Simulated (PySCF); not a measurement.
Species: C₄H₁₁BO₂.
SMILES: `B([C@@H](C)CC)(O)O`

A linear-response calculation (PySCF, def2-SVPD basis, gas phase, vertical, core orbitals frozen in the response) gave these numbers; the functional is withheld.

Orbital energies (eV): HOMO-3 -9.09, HOMO-2 -9.04, HOMO-1 -8.78, HOMO -8.09, LUMO -0.24, LUMO+1 0.65, LUMO+2 0.76.

| state | E (eV) | f | main configurations (H = HOMO, L = LUMO) |
| --- | --- | --- | --- |
| S1 | 7.00 | 0.016 | H→L (98%) |
| S2 | 7.74 | 0.0035 | H-2→L (45%), H-1→L (43%), H-3→L (8%) |
| S3 | 7.80 | 0.013 | H→L+2 (37%), H-1→L (29%), H-2→L (20%) |
| S4 | 7.82 | 0.025 | H→L+2 (52%), H-1→L (22%), H-2→L (17%) |
| S5 | 7.92 | 0.0057 | H→L+1 (90%) |
| S6 | 8.08 | 0.021 | H-3→L (77%), H-2→L (14%) |

Triplets, Tamm–Dancoff:

| state | E (eV) | λ (nm) | main configurations (H = HOMO, L = LUMO) |
| --- | --- | --- | --- |
| T1 | 6.89 | 180.0 | H→L (96%) |
| T2 | 7.28 | 170.4 | H→L+2 (69%), H→L+4 (25%) |
| T3 | 7.57 | 163.8 | H-2→L (66%), H-3→L (15%), H-1→L (12%) |
| T4 | 7.67 | 161.6 | H-1→L (80%), H-2→L (12%) |

Vertical ionisation energy by ΔSCF with the same functional: 10.25 eV. Mean static polarisability: 72.4 au.

Question: Which of these was used?
A. HF
B. B3LYP
C. PBE
D. wB97X-D

Answer: B. B3LYP is a global hybrid with 20% exact exchange. In this run −ε(HOMO) = 8.09 eV differs from the ΔSCF value by -2.16 eV, and S1 differs from the orbital gap of 7.85 eV by -0.85 eV. The ratio −ε(HOMO)/IP is 0.79. Small neutral molecules mostly give 0.67 to 0.83 with B3LYP, 0.5 to 0.7 with PBE, 0.89 to 0.99 with wB97X-D; Hartree–Fock can't fall below 1, since the ion's relaxation only lowers the ΔSCF value.

Computed with TDDFT B3LYP/def2-SVPD, vertical, gas phase, core orbitals frozen in the response in PySCF. One conformer (not necessarily the lowest) at the PBE0-D3(BJ)/def2-SVP geometry, without solvent, vibrations or thermal averaging.

Conformer computed: `[CH3:1][CH2:2][C@H:3]([CH3:4])[B:5]([OH:6])[OH:7]`: C1–C2–C3–C4 -178°, C2–C3–B5–O6 -129°, H–O6–B5–C3 2°, H–O7–B5–C3 179°.

The TDDFT B3LYP/def2-SVPD run behind this (18 atoms in its input) took 9 min (wall time) on one thread of Arm Neoverse N1, with a peak memory of 1.1 GiB. The host was shared with other jobs.
